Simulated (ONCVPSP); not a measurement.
# Cutoff test, K (Z = 19), ONCV

* Element: K
* Generator: ONCVPSP 4.0.1
* Type: optimised norm-conserving Vanderbilt (ONCV)
* Functional: PBEsol
* Relativity: non-relativistic
* Frozen core: [Ne]
* Valence charge: 9
* Reference configuration: 3s2 3p6 4s1
* Partial waves: 3s+4s: rc 2.05 bohr, ncon 4, nbas 8, qcut 6.8 1/bohr, 2 projectors; 3p: rc 1.35 bohr, ncon 4, nbas 7, qcut 5.2 1/bohr, 2 projectors, debl 2.7 Ha; d scattering state at 0.05 Ha: rc 1.80 bohr, ncon 4, nbas 7, qcut 4.5 1/bohr, 2 projectors, debl 1.2 Ha; f scattering state at 0.26 Ha: rc 1.35 bohr, ncon 4, nbas 7, qcut 9.2 1/bohr, local
* Local potential: the f channel
* Core correction: Teter function, fcfact 4.5, rcfact 1.6

Q: For each optimised wave give the share of its norm inside rc, the residual kinetic energy above qcut (Ha) and the cutoffs (Ha) for errors of 10, 1, 0.1 and 0.01 mHa per electron.

A:

| wave | norm inside rc | residual KE | 10 mHa | 1 mHa | 0.1 mHa | 0.01 mHa |
| --- | --- | --- | --- | --- | --- | --- |
| 3s | 0.928 | 4.7e-08 | 8.0 | 12.6 | 16.0 | 18.5 |
| 4s | 0.028 | 4.4e-08 | 2.1 | 8.6 | 13.4 | 16.8 |
| 3p | 0.503 | 4.4e-04 | 8.4 | 11.6 | 60.5 | 79.8 |
| p projector 2 | 0.075 | 3.4e-04 | 8.8 | 11.8 | 23.3 | 62.8 |
| d projector 1 | 0.193 | 1.8e-02 | 11.8 | 44.6 | 53.8 | 72.3 |
| d projector 2 | 0.271 | 1.6e-01 | 16.1 | 31.1 | 66.1 | 84.2 |
| f projector 1 | 0.000 | 4.6e-09 | 0.7 | 1.7 | 4.9 | 11.9 |

The occupied waves need 13 Ha and 61 Ha for 1 and 0.1 mHa. Rows with under 1 % of the norm inside rc give no meaningful cutoff. The cutoffs count occupied waves only; projector 1 of the d channel, the hardest unoccupied one, needs 45 Ha at the loose tolerance.

The ONCVPSP run behind this took 4.1 s on one thread (processor not recorded).
